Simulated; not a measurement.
Program: an electronic-structure code. Geometries: PBE0-D4/def2-TZVP. ΔE: electronic, gas phase. CCSD(T)/CBS is the MP2 limit (def2-TZVPP, def2-QZVPP) plus CCSD(T) − MP2 in def2-TZVPP, frozen cores. This one scheme is used for every species. def2 core potentials past Kr. For Sn outer-core shells are correlated without core-valence functions, which leaves a few kJ/mol of doubt a bond.

Reaction (formal exchange of groups at the Sn–Si bond): `F[SiH2][SnH3]` + `C#CC` → `CC#[C][SnH3]` + `F[SiH3]`

`F[SiH2][SnH3]`:

```xyz
8

F    -1.861    0.236   -1.447
Si   -1.278    0.255    0.050
Sn    1.240   -0.244   -0.014
H    -1.555    1.597    0.625
H    -2.019   -0.767    0.835
H     1.539   -1.784   -0.683
H     2.068    0.925   -0.940
H     1.866   -0.216    1.575
```

`C#CC`:

```xyz
7

C     1.534    0.004   -0.733
C     0.451    0.001   -0.216
C    -0.857   -0.002    0.409
H     2.494    0.006   -1.191
H    -1.421    0.892    0.134
H    -1.434   -0.876    0.099
H    -0.768   -0.025    1.498
```

`CC#[C][SnH3]`:

Cartesian coordinates in Å:
```
C 0.505 0.359 2.265
C 0.192 0.137 0.868
C -0.069 -0.048 -0.298
Sn -0.512 -0.364 -2.296
H 1.582 0.480 2.409
H 0.175 -0.484 2.878
H 0.011 1.261 2.637
H -1.746 0.716 -2.757
H -1.033 -1.974 -2.490
H 0.894 -0.083 -3.216
```

`F[SiH3]`:

Cartesian coordinates in Å:
```
F -0.498 -1.072 1.018
Si 0.013 0.028 -0.026
H -0.562 -0.289 -1.355
H 1.493 -0.026 -0.073
H -0.446 1.358 0.436
```

```json
{"species": "`F[SiH2][SnH3]`", "SCS-MP2/def2-TZVPP energy (Eh)": "-605.42195"}
{"species": "`C#CC`", "SCS-MP2/def2-TZVPP energy (Eh)": "-116.39212"}
{"species": "`CC#[C][SnH3]`", "SCS-MP2/def2-TZVPP energy (Eh)": "-331.20207"}
{"species": "`F[SiH3]`", "SCS-MP2/def2-TZVPP energy (Eh)": "-390.61924"}
```

Problem. Work out ΔE.

Solution. ΔE = (-331.20207) + (-390.61924) − (-605.42195) − (-116.39212) = -0.00724 Eh = -19.0 kJ/mol. CCSD(T)/CBS gives -2.5 kJ/mol.

Largest T1 diagnostic among the species: 0.013.

From PBE to PBE0 (25 % exact exchange), in def2-TZVPP and without D4, ΔE moves by −4.3 kJ/mol.

Wall times of runs on species here (5 to 10 atoms): PBE0-D4/def2-TZVPP single point (4 runs), 0.55 to 3 s each on 2 to 4 threads; PBE0-D4/def2-TZVP relaxation (4 runs), 2.8 to 23 s each on 2 to 4 threads; CCSD(T)/def2-QZVPP single point, 13 s on 2 threads; MP2/def2-QZVPP single point (2 runs), 14 to 16 s each on 2 to 4 threads; PBE0-D4/def2-TZVP vibrational analysis (3 runs), 7.5 s to 1.8 min each on 2 to 4 threads; CCSD(T)/def2-TZVPP single point (4 runs), 1.4 s to 1.7 min each on 2 to 4 threads. The processor was Arm Neoverse V1 (where recorded). Some hosts were shared with other jobs. The program was a development build.
